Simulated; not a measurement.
Results of a calculation; reference values are marked as such.
Pm3+, configuration [Kr] 4d10 4f4 5s2 5p5 6p1 (not the ground configuration). Code: a radial shooting solver on a logarithmic mesh with Libxc functionals. Model: scalar-relativistic Kohn-Sham, r2SCAN, spin-polarised, spherical densities, finite nucleus; open shells are filled with parallel spins first (spin-orbit coupling, left out, can overturn this in heavy ions); meta-GGA in the generalised Kohn-Sham scheme; Fermi nuclear charge, rms radius 4.962 fm.

Normalised radial functions P(r) = r R(r), r in bohr:

```
   r/bohr * 5s up (the largest magnitude, 0.998, reaches the edge; | marks zero)
 0.002364                             | *
 0.003204                             |  *
 0.004342                             |  *
 0.005884                             |   *
 0.007975                             |   *
  0.01081                             |   *
  0.01453                             |   *
  0.01969                             |  *
  0.02669                             |*
  0.03617                          *  |
  0.04902                       *     |
  0.06644                      *      |
  0.09004                         *   |
   0.1211                             | *
   0.1641                             |        *
   0.2223                             |        *
   0.3013                            *|
   0.4084                *            |
   0.5535                 *           |
   0.7442                             |   *
    1.009                             |                      *
    1.367                             |                          *
    1.852                             |                 *
    2.511                             |      *
    3.402                             |*
    4.574                             *
      6.2                             *
    8.402                             *
    11.39                             *
```

5s up: eigenvalue -77.777 eV, 4 radial nodes at r = 0.0284, 0.112, 0.294, 0.699 bohr, <r> = 1.38 bohr, 90 % of the charge inside 1.97 bohr.

Cost: the calculation behind this needed 0.21 s of wall time on one thread (processor not recorded).
